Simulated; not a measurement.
All-electron atom: Mt I in [Rn] 5f14 6d7 7s2 (a chosen configuration; the ground configuration is not known). Method: scalar-relativistic Kohn-Sham, PBE, spin-polarised, spherical densities, finite nucleus; open shells are filled with parallel spins first (spin-orbit coupling, left out, can overturn this in heavy ions); Fermi nuclear charge, rms radius 6.02 fm (estimated from 0.836 A^(1/3) + 0.57 fm); computed with a radial shooting solver on a logarithmic mesh with Libxc functionals.

X-ray form factor f0, the Fourier transform of the density (f0(0) = 109):

sin(theta)/lambda (1/angstrom),f0 (electrons)
0.05,107.546
0.1,103.743
0.15,98.727
0.2,93.407
0.25,88.231
0.3,83.350
0.4,74.550
0.5,66.975
0.6,60.526
0.8,50.440
1,43.135
1.25,36.528
1.5,31.524
2,23.699

Run time: the calculation behind this took 0.42 s of wall time on one thread (processor not recorded).
